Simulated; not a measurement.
Reactions of C₂H₅BN₂O (`N#CCB(N)O`).

Gas-phase electronic energies from the program, PBE0-D4/def2-TZVP geometries. CCSD(T)/CBS adds triple-zeta CCSD(T) − MP2 to the extrapolated MP2 energy (def2 sets, frozen cores). This one scheme is used for every species. Functionals use def2-TZVPP. B3LYP here is the variant with VWN-RPA as its local correlation; programs differ in this. Triplets are unrestricted, without spin–orbit coupling. One conformer a species, not always the lowest.

```tsv
reaction	CCSD(T)/CBS(def2) (eV)
`N#CCB(N)O` + `F[SiH](F)C(F)(F)F` → `NB(O)[SiH](F)F` + `N#CCC(F)(F)F`	0.43
`N#CCB(N)O` + H–F → `N#CCB(O)F` + NH₃	-0.27
`N#CCB(N)O` + `CCN` → `NB(N)O` + `CCCC#N`	-1.02
`N#CCB(N)O` + NH₃ → `NCB(N)O` + `C#N`	0.84
`N#CCB(N)O` + `C=N` → `C=NB(N)O` + `CC#N`	?
`N#CCB(N)O` + H₂ → `NBO` + `CC#N`	-0.12
`N#CCB(N)O` → `[CH2]` (triplet) + `N#CB(N)O`	4.41
`N#CCB(N)O` + `C=O` → `NB(O)C=O` + `CC#N`	?
`N#CCB(N)O` + `NCF` → `NB(O)NCF` + `CC#N`	?
```

Q: Fill in the missing values. (Estimate.)

A: The calculation gave: `N#CCB(N)O` + `C=N` → `C=NB(N)O` + `CC#N`: -0.35 eV; `N#CCB(N)O` + `C=O` → `NB(O)C=O` + `CC#N`: +0.09 eV; `N#CCB(N)O` + `NCF` → `NB(O)NCF` + `CC#N`: -0.65 eV.

Largest T1 diagnostic: 0.015, for `C=O`.

Wall-clock times of runs on species here: PBE0-D4/def2-TZVP vibrational analysis (22 runs), 0.15 s to 2.5 min each. They ran on 2 to 4 threads of various AMD EPYC, Arm Neoverse and Intel Xeon processors (where recorded), plus one NVIDIA H100 GPU for one of the runs. Some shared hosts and GPUs; development build.
